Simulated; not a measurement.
# Energy profile

The step: C₃H₁₅NSi₃ (C[Si](C)(C)N([SiH3])[SiH3]) + NH₃ → C₂H₁₄N₂Si₃ (C[Si](C)(N)N([SiH3])[SiH3]) + CH₄; bonds formed: Si1–N9, C2–H8; bonds broken: Si1–C2, H8–N9 (atoms numbered as in the saddle structure below).

```
26
angstrom
Si -0.2324 -0.2331 0.2310
C -0.8066 -1.9548 1.8350
C -0.4529 0.9100 1.6979
C -1.6407 -0.9595 -0.7642
N 0.5119 0.9223 -0.9652
Si -0.1532 1.3116 -2.5052
Si 1.8862 1.8541 -0.5003
H 0.5306 -1.9380 0.9711
N 1.2503 -1.3872 0.2782
H -1.8443 -1.6117 1.8697
H -0.8731 -3.0393 1.6536
H -0.4026 -1.8261 2.8474
H -1.3765 0.6749 2.2273
H 0.3609 0.7767 2.4159
H -0.4707 1.9590 1.3924
H -2.5718 -0.8177 -0.2115
H -1.5047 -2.0382 -0.8692
H -1.7758 -0.5347 -1.7607
H -1.5590 1.7984 -2.4312
H -0.1347 0.1616 -3.4545
H 0.6755 2.4036 -3.0931
H 1.5728 3.2758 -0.1852
H 2.4768 1.2519 0.7334
H 2.9468 1.8443 -1.5455
H 1.5183 -1.7915 -0.6121
H 2.0686 -1.0127 0.7449
```

Electronic energies by CCSD(T) at an estimated basis limit (MP2 extrapolated from triple and quadruple zeta, plus CCSD(T) − MP2 in triple zeta), on PBE0-D4/def2-TZVP structures; C₃H₁₈N₂Si₃, closed shell; no counterpoise correction. Program: an electronic-structure code. Basis: def2-TZVPP and def2-QZVPP. Cores are frozen in the correlated methods. Extrapolation: Hartree–Fock as exp(−7.88 √X), correlation as X^−2.97.

Question: Give the profile in eV, counted from the separated reactants. (To be estimated.)

Answer: Computed:
```csv
point,eV
"separated: C₃H₁₅NSi₃ (linked as [CH3][Si]([CH3])([CH3])[N]([SiH3])[SiH3]; Si1, C2, C3, C4, N5, Si6, Si7, H10, H11, H12, H13, H14, H15, H16, H17, H18, H19, H20, H21, H22, H23, H24; singlet) + NH₃ (H8, N9, H25, H26; singlet)",0.000
start structure,-0.143
saddle,2.295
end structure,-0.772
"separated: C₂H₁₄N₂Si₃ (linked as [CH3][Si]([CH3])([NH2])[N]([SiH3])[SiH3]; Si1, C3, C4, N5, Si6, Si7, N9, H13, H14, H15, H16, H17, H18, H19, H20, H21, H22, H23, H24, H25, H26; singlet) + CH₄ (C2, H8, H10, H11, H12; singlet)",-0.712
```

The T1 diagnostic stays at or below 0.011.

For scale, one of the runs: CCSD(T)/def2-TZVPP, 533 basis functions, launched by `dft run in.yaml --threads 4 --pin off --events-out ev --progress --plain --max-ram 66560MiB --backend cuda --devices 0, --max-vram 37GiB`. Time: 69 s of wall clock on 4 CPU threads of an AMD EPYC 7R13 and a share of one NVIDIA H100; the host was shared. Peak host memory: 2.8 GiB.
